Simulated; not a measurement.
Species: Ra2.5+. Configuration: [Xe] 4f14 5d(up 5, down 4.5) 6s2 6p6 (fractional occupations, a model configuration).

Method: scalar-relativistic Kohn-Sham, r2SCAN, spin-polarised, spherical densities, finite nucleus; meta-GGA in the generalised Kohn-Sham scheme; Fermi nuclear charge, rms radius 5.7211 fm; computed with a radial shooting solver on a logarithmic mesh with Libxc functionals.

Energy parts (eV):
| part | energy |
|---|---|
| total | -679299.22 |
| kinetic | 784554.46 |
| electron-nucleus | -1705918.56 |
| Hartree | 253928.95 |
| exchange-correlation | -11864.08 |

Orbitals (lengths in bohr, moments of r in powers of bohr):
orbital  occ.  eigenvalue (eV)   <1/r>       <r^4>
1s up       1        -104264.4   113.5   2.477e-07
1s down     1        -104264.4   113.5   2.477e-07
2s up       1        -19215.06   26.74  0.00003463
2s down     1        -19214.93   26.74  0.00003463
2p up       3        -16198.23   22.83  0.00003028
2p down     3        -16198.13   22.83  0.00003028
3s up       1        -4797.155   9.898    0.001225
3s down     1        -4797.130   9.898    0.001225
3p up       3        -3946.306   8.782    0.001420
3p down     3        -3946.271   8.782    0.001420
3d up       5        -3153.857   8.179    0.001095
3d down     5        -3153.776   8.179    0.001095
4s up       1        -1201.987   4.292     0.02544
4s down     1        -1201.893   4.292     0.02545
4p up       3        -922.4724   3.819     0.03470
4p down     3        -922.3981   3.819     0.03470
4d up       5        -621.9128   3.445     0.04473
4d down     5        -621.8202   3.445     0.04472
4f up       7        -297.6315   3.086     0.05762
4f down     7        -297.5174   3.086     0.05752
5s up       1        -268.3018   1.885      0.5071
5s down     1        -267.7573   1.887      0.5061
5p up       3        -184.7300   1.635      0.8368
5p down     3        -184.0888   1.636      0.8364
5d up       5         -91.8361   1.332       1.908
5d down   4.5         -91.1952   1.332       1.919
6s up       1         -54.8462  0.7914       13.32
6s down     1         -54.6498  0.7886       13.44
6p up       3         -35.0703  0.6421       28.96
6p down     3         -34.9993  0.6404       29.15

The highest occupied level is 6p down at -34.999 eV. The spin density at the nucleus is 0.62 e/bohr^3 (1s -0.07, 2s -2.18, 3s 0.61, 4s 3.74, 5s -10.09, 6s 8.62). The electron density at the nucleus is 4.846e+06 e/bohr^3 (large components only). The density falls to 0.001 e/bohr^3 at r = 3.80 bohr. Spin moment in Bohr magnetons: 0.5.

The run behind this took 0.35 s of wall time on one thread (processor not recorded).
